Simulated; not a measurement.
Exchange energies: the exact (Fock) value of the Kohn-Sham orbitals and density-functional approximations, as 100 (|E| - |E exact|)/|E exact|, negative where the magnitude is too small. Species: In2+ [Kr] 4d10 5s1; Sr [Kr] 5s2; N [He] 2s2 2p3; Ca2+ [Ar]. Method: non-relativistic Kohn-Sham, exchange-only LDA, spin-polarised, spherical densities, point nucleus; computed with a radial shooting solver on a logarithmic mesh with Libxc functionals. Every spin shell is full or empty, so the densities are truly spherical. Functionals are evaluated on that one density, not self-consistently.

functional           In2+        Sr         N      Ca2+
exact (hartree)  -153.215  -101.752  -6.52084  -34.8521
LDA                 -4.89     -5.41    -10.49     -7.41
B88                 +0.03     +0.07     +0.08     -0.02
PBEsol              -2.27     -2.47     -4.31     -3.30
revPBE              -0.28     -0.23     +0.26     -0.20
RPBE                -0.22     -0.16     +0.51     -0.07
PW91                0.00     +0.03     -0.20     -0.12
AM05                -4.55     -5.00     -8.58     -6.56
G96                 +0.35     +0.34     +0.09     +0.12
EV93                -0.27     -0.06     +3.25     +0.83
APBE                +0.32     +0.42     +0.81     +0.52
revTPSS             -0.91     -0.83     +0.14     -0.56
SCAN                +0.18     +0.24     +0.19     +0.30
Tao-Mo              -0.80     -0.69     +0.48     -0.26
TASK                -2.23     -2.44     -2.49     -2.89

Time and hardware: 4 timed runs behind this needed 0.14 to 0.29 s of wall time each, on one thread (processor not recorded).
